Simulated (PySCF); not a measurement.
Computed with B3LYP-D3(BJ)/def2-TZVP // BP86-D3(BJ)/def2-SVP run with PySCF. Gas-phase values, no solvent. One relaxed conformer stands for a flexible species; it need not be the lowest. B3LYP has the VWN-RPA correlation part, as in Gaussian. 

Reference species: [Zr(OCH3)4] (neutral, multiplicity 1).

```json
{
  "mean_distance_from_the_central_atom_to_its_bonded_neighbours": "1.945 Å",
  "HOMO": "-7.29 eV"
}
```

Changed species: [Zr(OCH3)(H)3] (3 of 4 OCH3 replaced by H; the reference has 0 of 4 OCH3 replaced by H).

Predict the effect on the mean distance from the central atom to its bonded neighbours and HOMO.

the mean distance from the central atom to its bonded neighbours decreases by 0.068 Å, to 1.877 Å; the HOMO falls by 0.42 eV, to -7.71 eV.
